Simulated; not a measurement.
`O=[N+]([O-])c1ccccc1` → 6 C• + 5 H• + N• + 2 O•  (atomization)

Program: an electronic-structure code. Geometries: PBE0-D4/def2-TZVP. ΔE: electronic, gas phase. CCSD(T)/CBS is the MP2 limit (def2-TZVPP, def2-QZVPP) plus CCSD(T) − MP2 in def2-TZVPP, frozen cores. This one scheme is used for every species, atoms too. DFT in def2-TZVPP. Open shells (•) are unrestricted, without spin–orbit coupling. Spin–orbit coupling would lower the free atoms: a little for C, O. One conformer a species, not always the lowest.

`O=[N+]([O-])c1ccccc1`:

```xyz
14

O    -1.938    1.967   -1.339
N    -0.766    1.924   -1.034
O     0.036    2.811   -1.230
C    -0.280    0.704   -0.379
C    -1.174   -0.324   -0.137
C    -0.709   -1.471    0.482
C     0.627   -1.574    0.846
C     1.506   -0.530    0.593
C     1.055    0.624   -0.025
H    -2.208   -0.211   -0.434
H    -1.392   -2.288    0.681
H     0.985   -2.475    1.331
H     2.547   -0.614    0.879
H     1.712    1.456   -0.236
```

Problem. What is ΔE at CCSD(T)/CBS? (An estimate is asked.)

Solution. The program gave: +67.12 eV.

Problem. What do these levels give: revPBE-D4, BHLYP-D4, r2SCAN0, CCSD/def2-SVP, MP2/def2-QZVPP, HF/CBS(def2)? (Best estimate.)

Solution. The program gave: revPBE-D4 69.12, BHLYP-D4 64.12, r2SCAN0 66.14, CCSD/def2-SVP 62.76, MP2/def2-QZVPP 69.06, HF/CBS(def2) 45.16 eV.

Largest T1 diagnostic among the species: 0.016.

Leaving LDA and LC-ωPBE aside and taking each functional with its dispersion term where it has one, the values spread over 7.24 eV, from BHLYP-D4 to PBE-D4. LDA lies +9.84 eV from PBE without D4, its usual overbinding. From r2SCAN to r2SCAN0 (25 % exact exchange), in def2-TZVPP and without D4, ΔE moves by −2.03 eV: exact exchange takes away binding that semilocal exchange gives to molecules. The D4 term adds +0.64 eV with B3LYP and +0.34 eV with PBE0; it sums over pairs of atoms, weighted by their polarisabilities, and B3LYP, whose exchange is more repulsive, gets the larger term.

B3LYP here is the variant with VWN-RPA as its local correlation; programs differ in this.

For atomizations the MP2-based limit and the directly extrapolated one differ by several kJ/mol either way, and by 10 to 25 for some Ge, Se and Sn compounds, so smaller differences from it don't rank the levels.

Wall times of runs on species here (14 atoms): LC-wPBE/def2-TZVPP single point, 7 s; BHLYP-D4/def2-TZVPP single point, 8 s; PBE-D4/def2-TZVPP single point, 9 s; CCSD(T)/def2-SVP single point, 18 s; MP2/def2-QZVPP single point, 19 s; PBE0-D4/def2-TZVP vibrational analysis, 3.4 min. They ran on one NVIDIA H100 GPU, with 2 threads of AMD EPYC 7R13. The hosts and some GPUs were shared with other jobs. The program was a development build.
